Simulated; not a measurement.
Program: an electronic-structure code.

Input file:

```yaml
crystal:
  periodic: [false, false, false]
  atoms:
    - { symbol: B, position_ang: [0.195603, -0.507611, 0.249163] }
    - { symbol: Cl, position_ang: [-0.778956, 0.656621, 1.257983] }
    - { symbol: H, position_ang: [1.262564, -0.105466, -0.170493] }
    - { symbol: H, position_ang: [-0.519323, -0.826847, -0.822167] }
    - { symbol: O, position_ang: [0.302919, -1.867252, 0.977006] }
    - { symbol: Al, position_ang: [-0.844235, -2.527649, -0.368595] }
    - { symbol: H, position_ang: [-0.075502, -3.445822, -1.410522] }
    - { symbol: H, position_ang: [-2.346083, -2.635996, 0.138255] }
    - { symbol: H, position_ang: [-0.020587, -1.752677, 1.893572] }
basis:
  gaussian: { orbitals: def2-SVP }
hamiltonian:
  xc: pbe
neb:
  order_check: false
  images: 7
  f_tol: 0.03
  max_iterations: 8
  max_displacement: 0.02
  optimiser: fire
  final_atoms:
    - { symbol: B, position_ang: [0.71140216, -0.28466544, -0.57535367] }
    - { symbol: Cl, position_ang: [-1.26760451, -2.38172536, 2.59671398] }
    - { symbol: H, position_ang: [1.43297156, 0.59685656, -0.16317401] }
    - { symbol: H, position_ang: [0.53125783, -0.55912083, -1.73891169] }
    - { symbol: O, position_ang: [0.02804286, -1.05206311, 0.34217544] }
    - { symbol: Al, position_ang: [-1.32317497, -2.62134974, 0.42350694] }
    - { symbol: H, position_ang: [-0.47312654, -3.84428278, -0.14689619] }
    - { symbol: H, position_ang: [-2.60601765, -2.00857582, -0.29910381] }
    - { symbol: H, position_ang: [0.14264925, -0.85777249, 1.30524501] }
  initial_path:
    images:
      - { positions_ang: [[0.195603, -0.507611, 0.249163], [-0.778956, 0.656621, 1.257983], [1.262564, -0.105466, -0.170493], [-0.519323, -0.826847, -0.822167], [0.302919, -1.867252, 0.977006], [-0.844235, -2.527649, -0.368595], [-0.075502, -3.445822, -1.410522], [-2.346083, -2.635996, 0.138255], [-0.020587, -1.752677, 1.893572]] }
      - { positions_ang: [[0.16859632, -0.38473204, 0.19890335], [-0.60254858, 0.48098154, 1.50650155], [1.23624318, -0.09471614, -0.24563113], [-0.61336432, -0.60854904, -0.77148494], [0.2361274, -1.81192446, 0.8734937], [-0.83086819, -2.63674463, -0.35191921], [-0.0819349, -3.67338312, -1.16903591], [-2.31068737, -2.65876687, -0.12561141], [-0.02516353, -1.62486424, 1.82898601]] }
      - { positions_ang: [[0.14158964, -0.26185308, 0.14864369], [-0.42614117, 0.30534207, 1.7550201], [1.20992235, -0.08396627, -0.32076926], [-0.70740564, -0.39025108, -0.72080288], [0.1693358, -1.75659692, 0.7699814], [-0.81750138, -2.74584026, -0.33524343], [-0.0883678, -3.90094424, -0.92754981], [-2.27529174, -2.68153774, -0.38947781], [-0.02974005, -1.49705147, 1.76440001]] }
      - { positions_ang: [[0.11458296, -0.13897412, 0.09838404], [-0.24973375, 0.12970261, 2.00353865], [1.18360153, -0.07321641, -0.39590739], [-0.80144697, -0.17195312, -0.67012083], [0.1025442, -1.70126938, 0.66646909], [-0.80413457, -2.85493589, -0.31856764], [-0.0948007, -4.12850537, -0.68606372], [-2.23989611, -2.70430861, -0.65334422], [-0.03431658, -1.36923871, 1.69981402]] }
      - { positions_ang: [[0.08757627, -0.01609516, 0.04812438], [-0.07332633, -0.04593686, 2.25205719], [1.1572807, -0.06246655, -0.47104551], [-0.89548829, 0.04634484, -0.61943877], [0.0357526, -1.64594184, 0.56295679], [-0.79076777, -2.96403152, -0.30189186], [-0.1012336, -4.35606649, -0.44457763], [-2.20450047, -2.72707949, -0.91721063], [-0.03889311, -1.24142594, 1.63522803]] }
      - { positions_ang: [[0.24353275, -0.08323773, -0.10774513], [-0.37189588, -0.62988398, 2.33822139], [1.22620341, 0.10236423, -0.39407764], [-0.53880176, -0.10502158, -0.899307], [0.03382516, -1.49747216, 0.50776145], [-0.92386957, -2.87836108, -0.12054216], [-0.19420684, -4.22812056, -0.37015727], [-2.30487977, -2.54745357, -0.76268392], [0.00649248, -1.14551258, 1.55273227]] }
      - { positions_ang: [[0.39948922, -0.1503803, -0.26361464], [-0.67046542, -1.21383111, 2.42438558], [1.29512613, 0.26719501, -0.31710976], [-0.18211523, -0.25638799, -1.17917523], [0.03189773, -1.34900248, 0.45256611], [-1.05697137, -2.79269063, 0.06080754], [-0.28718007, -4.10017463, -0.29573691], [-2.40525906, -2.36782765, -0.60815722], [0.05187807, -1.04959921, 1.47023652]] }
      - { positions_ang: [[0.55544569, -0.21752287, -0.41948416], [-0.96903497, -1.79777823, 2.51054978], [1.36404884, 0.43202578, -0.24014189], [0.1745713, -0.40775441, -1.45904346], [0.0299703, -1.20053279, 0.39737078], [-1.19007317, -2.70702019, 0.24215724], [-0.38015331, -3.9722287, -0.22131655], [-2.50563835, -2.18820173, -0.45363051], [0.09726366, -0.95368585, 1.38774077]] }
      - { positions_ang: [[0.71140216, -0.28466544, -0.57535367], [-1.26760451, -2.38172536, 2.59671398], [1.43297156, 0.59685656, -0.16317401], [0.53125783, -0.55912083, -1.73891169], [0.02804286, -1.05206311, 0.34217544], [-1.32317497, -2.62134974, 0.42350694], [-0.47312654, -3.84428278, -0.14689619], [-2.60601765, -2.00857582, -0.29910381], [0.14264925, -0.85777249, 1.30524501]] }
  spring: -5.0
```

Command:

```bash
$ dft run input.yaml --threads 2 --pin off --max-ram 3072MiB --backend cpu --events-out ev --progress --plain --runs-dir out
```

Task: Does this input run?

Result: The program refused the input.

```
Error: invalid value for `neb.spring`: must be finite and > 0; got -5 eV/Å²
```

Cost: the PBE/def2-SVP path search behind this (9 atoms in its input) lasted 0.03 s of wall time on 2 threads of Arm Neoverse V1. The host was shared, so the time is rough. The program was a development build.
